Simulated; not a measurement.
C₂H₈AlNO, singlet: a trajectory.

Input (in.yaml):

```yaml
crystal:
  periodic: [false, false, false]
  atoms:
    - {symbol: Al, position_ang: [0.791986, 0.384054, 1.407863]}
    - {symbol: N, position_ang: [-0.001311, 0.132082, -0.157437]}
    - {symbol: C, position_ang: [-0.742913, -1.042234, -0.538483]}
    - {symbol: C, position_ang: [0.037256, 1.122093, -1.206098]}
    - {symbol: O, position_ang: [0.744542, -0.777180, 2.641988]}
    - {symbol: H, position_ang: [0.307301, -1.624449, 2.605731]}
    - {symbol: H, position_ang: [1.569127, 1.725543, 1.673182]}
    - {symbol: H, position_ang: [-0.756343, -1.777432, 0.270277]}
    - {symbol: H, position_ang: [-0.306665, -1.531000, -1.421969]}
    - {symbol: H, position_ang: [-1.787796, -0.802792, -0.784780]}
    - {symbol: H, position_ang: [0.606044, 2.000338, -0.888955]}
    - {symbol: H, position_ang: [0.510398, 0.730215, -2.118264]}
    - {symbol: H, position_ang: [-0.971724, 1.460762, -1.483154]}
basis:
  gaussian: {orbitals: def2-SVP}
hamiltonian: {xc: pbe0, dispersion: d4}
md: {n_steps: 30, timestep: 0.5, temperature: 1500, ensemble: npt, seed: 292, initial_velocities: maxwell_boltzmann}
```

Run by:

```bash
dft run in.yaml --threads 8 --pin off --events-out ev --progress --plain --max-ram 19148MiB
```

What the program printed:

```
Error: YAML parse error: error: line 20 column 63: unknown variant `npt`, expected one of nve, nve_milne, nvt_langevin, nvt_nose_hoover, npt_langevin
  --> <input>:20:63
   |
18 |   gaussian: {orbitals: def2-SVP}
19 | hamiltonian: {xc: pbe0, dispersion: d4}
20 | md: {n_steps: 30, timestep: 0.5, temperature: 1500, ensemble: npt, seed: 292, initial_velocities: maxwell_boltzmann}
   |                                                               ^ unknown variant `npt`, expected one of nve, nve_milne, nvt_langevin, nvt_nose_hoover, npt_langevin
```

The run took about 0.05 s on 8 CPU threads of a Oxide Virtual Turin-like (shared host).


The program refused the input. The ensemble's name is not one that the program knows.